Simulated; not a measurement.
Task: Sg IV, configuration [Rn] 5f14 6d2.75 6f0.25 (fractional occupations, a model configuration). Calculated with a radial shooting solver on a logarithmic mesh with Libxc functionals: scalar-relativistic Kohn-Sham, AM05, spin-polarised, spherical densities, finite nucleus; open shells are filled with parallel spins first (spin-orbit coupling, left out, can overturn this in heavy ions); Fermi nuclear charge, rms radius 5.97 fm (estimated from 0.836 A^(1/3) + 0.57 fm). Some entries of the table are withheld. Estimate them.

orbital  occ.  eigenvalue (eV)  <r> (bohr)
1s down     1        -165619.0     0.01088
1s up       1        -165619.0     0.01088
2s up       1        -32853.71     0.04561
2s down     1        -32853.64     0.04561
2p up       3        -25625.28     0.04467
2p down     3        -25625.21     0.04467
3s up       1        -8681.990      0.1184
3s down     1        -8681.964      0.1184
3p up       3        -6735.653      0.1263
3p down     3        -6735.627      0.1263
3d up       5        -5409.081      0.1160
3d down     5        -5409.034      0.1160
4s up       1        -2415.348      0.2532
4s down     1        -2415.293      0.2532
4p up       3        -1783.710      0.2798
4p down     3        -1783.658      0.2798
4d up       5        -1278.459      0.2888
4d down     5        -1278.397      0.2888
4f up       7        -787.4973      0.2762
4f down     7        -787.4400      0.2762
5s up       1        -608.2203      0.5057
5s down     1        -608.0975      0.5057
5p up       3        -401.1665      0.5793
5p down     3        -401.0609      0.5793
5d up       5        -222.5109      0.6617
5d down     5        -222.4024      0.6615
6s up       1        -120.3409       1.081
6s down     1        -119.6613       1.076
6p up       3         -70.0008       1.358
6p down     3         -68.5881       1.346
5f up       7         -59.2101      0.8623
5f down     7         -58.8592      0.8564
6d up    2.75         -31.0889       1.951
6d down     0         -28.8888       1.958
6f up    0.25              (1)       4.211

Result: 
(1) 6f up eigenvalue (eV): -10.9572

The run behind this took 0.36 s on one thread (processor not recorded).
